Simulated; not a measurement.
Species: the lead ion Pb40+. Configuration: [Kr] 4d6 (the NIST ground configuration). All-electron calculation, Dirac Kohn-Sham, exchange-only PBE, spin-unpolarised, spherical densities, finite nucleus; open shells fill j = l - 1/2 first; Fermi nuclear charge, rms radius 5.5012 fm. Program: a radial shooting solver on a logarithmic mesh with Libxc functionals.

Normalised radial functions P(r) = r R(r) (large component), r in bohr:

| r | 3d5/2 | 4p3/2 | 4d3/2 |
|---|---|---|---|
| 0.001598 | 0.0001 | 0.0109 | 0.0003 |
| 0.002031 | 0.0003 | 0.0169 | 0.0005 |
| 0.002582 | 0.0005 | 0.0261 | 0.0008 |
| 0.003283 | 0.0011 | 0.0401 | 0.0014 |
| 0.004207 | 0.0022 | 0.0619 | 0.0026 |
| 0.005348 | 0.0043 | 0.0933 | 0.0046 |
| 0.006798 | 0.0084 | 0.1387 | 0.0082 |
| 0.008642 | 0.0163 | 0.2026 | 0.0147 |
| 0.01099 | 0.0310 | 0.2895 | 0.0264 |
| 0.01397 | 0.0580 | 0.4017 | 0.0469 |
| 0.01775 | 0.1065 | 0.5362 | 0.0822 |
| 0.02257 | 0.1905 | 0.6793 | 0.1411 |
| 0.02869 | 0.3303 | 0.8001 | 0.2356 |
| 0.03648 | 0.5502 | 0.8457 | 0.3782 |
| 0.04637 | 0.8724 | 0.7458 | 0.5763 |
| 0.05895 | 1.3013 | 0.4369 | 0.8186 |
| 0.07494 | 1.8002 | -0.0867 | 1.0567 |
| 0.09526 | 2.2703 | -0.7061 | 1.1895 |
| 0.1211 | 2.5561 | -1.1489 | 1.0731 |
| 0.154 | 2.5034 | -1.0765 | 0.5838 |
| 0.1973 | 2.0455 | -0.2903 | -0.2935 |
| 0.2508 | 1.3560 | 0.8769 | -1.2344 |
| 0.3188 | 0.6917 | 1.7784 | -1.8304 |
| 0.4053 | 0.2543 | 1.8724 | -1.7752 |
| 0.5152 | 0.0619 | 1.2595 | -1.1907 |
| 0.655 | 0.0090 | 0.5410 | -0.5362 |
| 0.8327 | 0.0007 | 0.1386 | -0.1501 |
| 1.059 | 0.0000 | 0.0188 | -0.0232 |

3d5/2: eigenvalue -4186.5 eV, 0 radial nodes, <r> = 0.160 bohr, 90 % of the charge inside 0.246 bohr. 4p3/2: eigenvalue -2137.7 eV, 2 radial nodes at r = 0.0724, 0.210 bohr, <r> = 0.376 bohr, 90 % of the charge inside 0.537 bohr. 4d3/2: eigenvalue -1945.0 eV, 1 radial node at r = 0.183 bohr, <r> = 0.365 bohr, 90 % of the charge inside 0.533 bohr.

Time and hardware: the run behind this took 0.09 s of wall time on one thread (processor not recorded).
